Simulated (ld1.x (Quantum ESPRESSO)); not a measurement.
# Building the RRKJ potential for chromium (Cr) (BP86, scalar-relativistic).

Input for ld1.x (Quantum ESPRESSO) 7.5:

```
&input
   title='Cr', zed=24., rel=1, dft='BP', iswitch=3,
   config='[Ar] 3d5 4s0.5 4p0.5',
   nld=3, rlderiv=1.55, eminld=-7.0, emaxld=5.0, deld=0.02
 /
 &inputp
   pseudotype=2, tm=.false., rho0=0.005, lloc=2,
   nlcc=.true., new_core_ps=.true., rcore=0.80,
   file_pseudopw='Cr.UPF', file_wfcaegen='ae.wfc', file_wfcncgen='nc.wfc', file_beta='beta', file_chi='chi'
 /
3
3S  1  0   2.00   0.00  1.40  1.40  0.0
3P  2  1   6.00   0.00  1.30  1.30  0.0
3D  3  2   5.00   0.00  1.30  1.30  0.0
 &test
   configts(1)='3s2 3p6 3d5 4s0.5 4p0.5'
 /
```

Command:

```bash
ld1.x < Cr.in > Cr.out
```

The program printed (shortened: banner, matrices, multipoles, cross overlaps and the repeated all-electron block are left out):

```
Program LD1 v.7.5
     --------------------------- All-electron run ----------------------------

     Cr
     scalar relativistic calculation

     atomic number is 24.00
     dft =BP   lsd =0 sic =0 latt =0  beta=0.20 tr2=1.0E-14
     Exchange-correlation= BP
                           (   1   1   1   1   0   0   0)
     mesh =1183 r(mesh) =  99.18097 a.u. xmin = -7.00 dx = 0.01250
     1 Ry =  13.60569312 eV, c = 137.03599908

     n l     nl                  e(Ry)          e(Ha)          e(eV)
     1 0     1S 1( 2.00)      -432.4666      -216.2333     -5884.0085
     2 0     2S 1( 2.00)       -49.1127       -24.5564      -668.2127
     2 1     2P 1( 6.00)       -41.2862       -20.6431      -561.7268
     3 0     3S 1( 2.00)        -5.4994        -2.7497       -74.8226
     3 1     3P 1( 6.00)        -3.4022        -1.7011       -46.2889
     3 2     3D 1( 5.00)        -0.2772        -0.1386        -3.7716
     4 0     4S 1( 0.50)        -0.3445        -0.1723        -4.6874
     4 1     4P 1( 0.50)        -0.1121        -0.0561        -1.5255

     final scf error:  8.3E-15 reached in  30 iterations

     Etot =   -2101.719815 Ry,   -1050.859907 Ha,  -28595.354828 eV

     Ekin =    2122.971393 Ry,    1061.485697 Ha,   28884.497285 eV
     Encl =   -5013.395260 Ry,   -2506.697630 Ha,  -68210.717407 eV
     Eh   =     886.672955 Ry,     443.336477 Ha,   12063.800121 eV
     Exc  =     -97.968903 Ry,     -48.984451 Ha,   -1332.934827 eV

     normalization and overlap integrals

     s(1S/1S) =  1.000000  <r> =   0.0635  <r2> =    0.0054  r(max) =   0.0417
     s(2S/2S) =  1.000000  <r> =   0.2931  <r2> =    0.1015  r(max) =   0.2428
     s(2P/2P) =  1.000000  <r> =   0.2598  <r2> =    0.0831  r(max) =   0.1988
     s(3S/3S) =  1.000000  <r> =   0.9020  <r2> =    0.9405  r(max) =   0.7764
     s(3P/3P) =  1.000000  <r> =   0.9664  <r2> =    1.1046  r(max) =   0.7961
     s(3D/3D) =  1.000000  <r> =   1.4931  <r2> =    3.1852  r(max) =   0.8369
     s(4S/4S) =  1.000000  <r> =   3.3740  <r2> =   13.2649  r(max) =   2.7100
     s(4P/4P) =  1.000000  <r> =   4.9617  <r2> =   29.3244  r(max) =   3.8457

     ------------------------ End of All-electron run ------------------------

     --------------------- Generating NC pseudopotential ---------------------

      Generating local pot.: lloc=2, matching radius rcloc =   1.3000

      Computing core charge for nlcc:

       r > 0.81 : true rho core
      Core charge pseudized with two Bessel functions
      Integrated core pseudo-charge :   1.81

      Wfc   3S  rcut= 1.415  Estimated cut-off energy=       26.65 Ry
      Using 4 Bessel functions for this wfc, rho(0) = 0.005
      This function has    0 nodes for 0 < r <    1.415

      Wfc   3P  rcut= 1.313  Estimated cut-off energy=      104.71 Ry
      This function has    0 nodes for 0 < r <    1.313

     ------------------- End of pseudopotential generation -------------------

     Computing logarithmic derivative in   1.55382
     Computing logarithmic derivative in   1.55382
     Computing the partial wave expansion
     R is outside the sphere for l=    0 j= 0.00
     R is outside the sphere for l=    1 j= 0.00
       no projector for channel:   2

     ---------------------- Testing the pseudopotential ----------------------

     Cr
     scalar relativistic calculation

     atomic number is 24.00   valence charge is 14.00
     dft =BP   lsd =0 sic =0 latt =0  beta=0.20 tr2=1.0E-14
     mesh =1183 r(mesh) =  99.18097 xmin = -7.00 dx = 0.01250

     n l     nl             e AE (Ry)        e PS (Ry)    De AE-PS (Ry)
     1 0     3S   1( 2.00)       -5.49936       -5.49935       -0.00000
     2 1     3P   1( 6.00)       -3.40217       -3.40218        0.00000
     3 2     3D   1( 5.00)       -0.27721       -0.27720       -0.00000
     2 0     4S   1( 0.50)       -0.34452       -0.33733       -0.00719  !
     3 1     4P   1( 0.50)       -0.11212       -0.11104       -0.00108

     eps = 3.9E-15  iter = 22

     Etot =   -2101.719815 Ry,   -1050.859907 Ha,  -28595.354828 eV
     Etotps =  -174.197829 Ry,     -87.098915 Ha,   -2370.082205 eV

     Ekin =      85.505842 Ry,      42.752921 Ha,    1163.366247 eV
     Encl =    -413.073822 Ry,    -206.536911 Ha,   -5620.155656 eV
     Ehrt =     145.136680 Ry,      72.568340 Ha,    1974.685135 eV
     Ecxc =     -22.352761 Ry,     -11.176380 Ha,    -304.124802 eV
     (Ecc =      -1.609836 Ry,      -0.804918 Ha,     -21.902936 eV)
     Epseu=      30.586231 Ry,      15.293115 Ha,     416.146870 eV

     ---------------------- End of pseudopotential test ----------------------
```

ld1.x takes every shell without a wave as core, so the model core holds the 4p, 4s electrons as well and exchange and correlation see them twice. This cancels in the reference configuration, but the file is broken for other ones, and its errors say nothing about a proper core correction.

Generation and configuration tests took about 1.2 s on one core of a shared server CPU.

Transferability test of the new file with ld1.x, input:

```
&input
   title='Cr', zed=24., rel=1, dft='BP', iswitch=2,
   config='[Ar] 3d5 4s0.5 4p0.5'
 /
 &test
   file_pseudo='Cr.UPF', nconf=8,
   configts(1)='3s2 3p6 3d5 4s0.5 4p0.5',
   configts(2)='3s2 3p6 3d5 4s1 4p0',
   configts(3)='3s2 3p6 3d5 4s0 4p0',
   configts(4)='3s2 3p6 3d4 4s0 4p0',
   configts(5)='3s1 3p6 3d5 4s1 4p0',
   configts(6)='3s2 3p6 3d5 4s0.5 4p0',
   configts(7)='3s2 3p6 3d3 4s0 4p0',
   configts(8)='3s2 3p6 3d6 4s0 4p0'
 /
```

```bash
ld1.x < Cr.test.in > Cr.test.out
```

Pseudopotential blocks of its output, shortened (energy terms left out; the distinct warnings before each block abridged to one line each):

```
     ---------------------- Testing the pseudopotential ----------------------

     n l     nl             e AE (Ry)        e PS (Ry)    De AE-PS (Ry)
     1 0     3S   1( 2.00)       -5.49936       -5.49935       -0.00000
     2 1     3P   1( 6.00)       -3.40217       -3.40218        0.00000
     3 2     3D   1( 5.00)       -0.27721       -0.27720       -0.00000
     2 0     4S   1( 0.50)       -0.34452       -0.33733       -0.00719  !
     3 1     4P   1( 0.50)       -0.11212       -0.11104       -0.00108

     eps = 5.3E-15  iter = 27

     Etot =   -2101.719815 Ry,   -1050.859907 Ha,  -28595.354828 eV
     Etotps =  -174.197830 Ry,     -87.098915 Ha,   -2370.082219 eV

     ---------------------- End of pseudopotential test ----------------------

          ---------------------- Testing the pseudopotential ----------------------

     n l     nl             e AE (Ry)        e PS (Ry)    De AE-PS (Ry)
     1 0     3S   1( 2.00)       -5.44626       -5.45006        0.00381
     2 1     3P   1( 6.00)       -3.34845       -3.35241        0.00396
     3 2     3D   1( 5.00)       -0.22548       -0.22875        0.00327
     2 0     4S   1( 1.00)       -0.30765       -0.30286       -0.00479
     3 1     4P   1( 0.00)       -0.07977       -0.08509        0.00533  !

     eps = 9.7E-15  iter = 19

     Etot =   -2101.834720 Ry,   -1050.917360 Ha,  -28596.918202 eV
     Etotps =  -174.308828 Ry,     -87.154414 Ha,   -2371.592418 eV
     dEtot_ae =      -0.114906 Ry
     dEtot_ps =      -0.110998 Ry,   Delta E=      -0.003908 Ry

     ---------------------- End of pseudopotential test ----------------------

          ---------------------- Testing the pseudopotential ----------------------

     n l     nl             e AE (Ry)        e PS (Ry)    De AE-PS (Ry)
     1 0     3S   1( 2.00)       -5.95791       -5.97186        0.01395  !
     2 1     3P   1( 6.00)       -3.86317       -3.87630        0.01313  !
     3 2     3D   1( 5.00)       -0.73512       -0.74868        0.01357  !
     2 0     4S   1( 0.00)       -0.73796       -0.75563        0.01767  !
     3 1     4P   1( 0.00)       -0.43941       -0.47641        0.03700  !

     eps = 6.7E-16  iter = 13

     Etot =   -2101.314581 Ry,   -1050.657291 Ha,  -28589.841351 eV
     Etotps =  -173.784849 Ry,     -86.892424 Ha,   -2364.463322 eV
     dEtot_ae =       0.405233 Ry
     dEtot_ps =       0.412981 Ry,   Delta E=      -0.007748 Ry

     ---------------------- End of pseudopotential test ----------------------

          ---------------------- Testing the pseudopotential ----------------------

     n l     nl             e AE (Ry)        e PS (Ry)    De AE-PS (Ry)
     1 0     3S   1( 2.00)       -6.99521       -7.00754        0.01232  !
     2 1     3P   1( 6.00)       -4.88777       -4.90025        0.01248  !
     3 2     3D   1( 4.00)       -1.68477       -1.69773        0.01297  !
     2 0     4S   1( 0.00)       -1.35695       -1.38989        0.03294  !
     3 1     4P   1( 0.00)       -0.96881       -1.02876        0.05994  !

     eps = 2.9E-15  iter = 12

     Etot =   -2100.127747 Ry,   -1050.063873 Ha,  -28573.693644 eV
     Etotps =  -172.584342 Ry,     -86.292171 Ha,   -2348.129596 eV
     dEtot_ae =       1.592068 Ry
     dEtot_ps =       1.613488 Ry,   Delta E=      -0.021420 Ry

     ---------------------- End of pseudopotential test ----------------------

          ---------------------- Testing the pseudopotential ----------------------

     n l     nl             e AE (Ry)        e PS (Ry)    De AE-PS (Ry)
     1 0     3S   1( 1.00)       -6.43203       -6.44128        0.00925  !
     2 1     3P   1( 6.00)       -4.31972       -4.32954        0.00982  !
     3 2     3D   1( 5.00)       -1.10890       -1.11855        0.00965  !
     2 0     4S   1( 1.00)       -0.86424       -0.86289       -0.00135
     3 1     4P   1( 0.00)       -0.53133       -0.54590        0.01457  !

     eps = 8.1E-15  iter = 21

     Etot =   -2095.927736 Ry,   -1047.963868 Ha,  -28516.549589 eV
     Etotps =  -168.393952 Ry,     -84.196976 Ha,   -2291.116431 eV
     dEtot_ae =       5.792078 Ry
     dEtot_ps =       5.803878 Ry,   Delta E=      -0.011800 Ry

     ---------------------- End of pseudopotential test ----------------------

          ---------------------- Testing the pseudopotential ----------------------

     n l     nl             e AE (Ry)        e PS (Ry)    De AE-PS (Ry)
     1 0     3S   1( 2.00)       -5.68913       -5.69705        0.00792  !
     2 1     3P   1( 6.00)       -3.59282       -3.60048        0.00766  !
     3 2     3D   1( 5.00)       -0.46859       -0.47592        0.00733  !
     2 0     4S   1( 0.50)       -0.51876       -0.52134        0.00257
     3 1     4P   1( 0.00)       -0.25463       -0.27065        0.01602  !

     eps = 7.0E-15  iter = 17

     Etot =   -2101.628764 Ry,   -1050.814382 Ha,  -28594.116027 eV
     Etotps =  -174.103567 Ry,     -87.051783 Ha,   -2368.799704 eV
     dEtot_ae =       0.091050 Ry
     dEtot_ps =       0.094263 Ry,   Delta E=      -0.003213 Ry

     ---------------------- End of pseudopotential test ----------------------

          ---------------------- Testing the pseudopotential ----------------------

     n l     nl             e AE (Ry)        e PS (Ry)    De AE-PS (Ry)
     1 0     3S   1( 2.00)       -8.28592       -8.29352        0.00760  !
     2 1     3P   1( 6.00)       -6.15758       -6.16830        0.01072  !
     3 2     3D   1( 3.00)       -2.87827       -2.88619        0.00792  !
     2 0     4S   1( 0.00)       -2.09794       -2.13812        0.04018  !
     3 1     4P   1( 0.00)       -1.62862       -1.70020        0.07158  !

     eps = 4.3E-15  iter = 13

     Etot =   -2097.864059 Ry,   -1048.932030 Ha,  -28542.894603 eV
     Etotps =  -170.309826 Ry,     -85.154913 Ha,   -2317.183227 eV
     dEtot_ae =       3.855755 Ry
     dEtot_ps =       3.888004 Ry,   Delta E=      -0.032249 Ry

     ---------------------- End of pseudopotential test ----------------------

          Warning: n=3, l=2 expected 0 nodes, found 1
     ---------------------- Testing the pseudopotential ----------------------

     n l     nl             e AE (Ry)        e PS (Ry)    De AE-PS (Ry)
     1 0     3S   1( 2.00)       -5.28234       -5.28693        0.00459
     2 1     3P   1( 6.00)       -3.19072       -3.19492        0.00420
     3 2     3D   1( 6.00)       -0.10851       -0.11290        0.00439
     2 0     4S   1( 0.00)       -0.27446       -0.27361       -0.00085
     3 1     4P   1( 0.00)       -0.06961       -0.07591        0.00630  !

     eps = 5.3E-15  iter = 31

     Etot =   -2101.705278 Ry,   -1050.852639 Ha,  -28595.157045 eV
     Etotps =  -174.185742 Ry,     -87.092871 Ha,   -2369.917746 eV
     dEtot_ae =       0.014537 Ry
     dEtot_ps =       0.012089 Ry,   Delta E=       0.002448 Ry

     ---------------------- End of pseudopotential test ----------------------
```
